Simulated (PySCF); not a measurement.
**Calculated properties of `[O+]#[C-]->[Ru+]1234(<-[C-]#[O+])(<-[cH]5[cH]->1[cH]->2[cH-]->3[cH]->45)[Si](F)(F)F` (RuCp(CO)2(SiF3))**

Compound: RuCp(CO)2(SiF3), C7H5F3O2RuSi (singlet state).
Cartesian coordinates in Å at the PBE0-D3(BJ)/def2-SVP level; atoms count from 1:
```
atom  x, y, z in Å
Ru1    0.1441    0.3495   -0.3969
C2    -0.8838    0.4646    1.5933
C3     0.1593    1.4498    1.5890
C4     1.3971    0.7778    1.4468
C5     1.1322   -0.6298    1.3620
C6    -0.2755   -0.8189    1.4780
H7    -1.9494    0.6570    1.7055
H8     0.0186    2.5259    1.6780
H9     2.3806    1.2438    1.4105
H10    1.8750   -1.4200    1.2685
H11   -0.7942   -1.7767    1.4847
C12    1.4602    0.2547   -1.7126
O13    2.2935    0.2068   -2.4968
C14   -0.8652    1.5139   -1.4451
O15   -1.4910    2.2499   -2.0602
Si16  -0.9285   -1.3762   -1.4921
F17   -0.2663   -2.8292   -1.2009
F18   -1.0001   -1.2785   -3.1056
F19   -2.4692   -1.5707   -1.0216
```

From PBE0-D3(BJ)/def2-SVP geometry optimisation, gas phase, def2 core potentials past Kr (PySCF):

```yaml
Rotational_constants_A_B_C: 0.706, 0.511, 0.467 GHz
```

PBE0/def2-SVPD ground state and vertical TDDFT (core frozen in the response) (PySCF):

```yaml
Dipole_moment: 6.52 D
HOMO_energy: -7.53 eV
LUMO_energy: -1.38 eV
HOMO–LUMO_gap: 6.15 eV
Lowest_singlet_excitation: 4.53 eV (274 nm, f = 0.000)
Strongest_line_among_the_10_lowest_singlet_transitions: S3 at 5.10 eV (243 nm, f = 0.046)
Lowest_triplet_excitation_Tamm–Dancoff: 4.18 eV
Static_isotropic_polarisability: 131.2 au
```

**B3LYP/pcSseg-1 (def2-TZVP on Ru) ground state and GIAO shieldings (PySCF)**

```yaml
13C_chemical_shifts_computed_TMS_as_zero_by_class: 220.6 (C12/C14), 90.9 (C2/C3/C4/C5/C6) ppm
1H_chemical_shifts_computed_TMS_as_zero_by_class: 5.09 (H7/H8/H9/H10/H11) ppm
```

Monoisotopic mass (most abundant isotopes): 307.9054 u.

The polarisability is 19.44 Å³ as a volume (1 au = 0.148185 Å³). With B = h/(8π²I), that is 505.379 GHz u Å² over I, the principal moments of inertia are 715.6, 988.6 and 1083.2 u Å² (most abundant isotopes); the inertial defect Ic − Ia − Ib is -621.0 u Å² (zero for a rigid planar frame, negative otherwise). The principal polarisabilities are 118.2, 126.1 and 149.2 au; their mean is the isotropic value. The largest Löwdin shares of the HOMO are 0.34 on Ru1, 0.09 on C4, 0.09 on C3 and 0.07 on C12. The largest Löwdin shares of the LUMO are 0.29 on Ru1, 0.14 on C12, 0.14 on C14 and 0.09 on O13. In atomic units the dipole is 2.56 e·bohr (1 au = 2.5417 D).

Atoms past krypton carry effective core potentials; spin–orbit coupling is left out. Atoms bound to Ru lack the heavy atom's spin–orbit term in their shielding, so their NMR values are less reliable. NMR classes are plain means over equivalent atoms (diastereotopic ones count apart unless rotation or inversion swaps them), as if these changed places fast; in this geometry the members of some classes differ.

Wall time of the runs with 19 atoms in the input: B3LYP/pcSseg-1 Ru:def2-TZVP NMR shielding, 33 s; TDDFT PBE0/def2-SVPD, 74 s; PBE0-D3(BJ)/def2-SVP geometry optimisation, 4.9 min. They ran on 2 threads of AMD EPYC 9R45. Each time covers all that its run computed. The hosts were shared with other jobs.
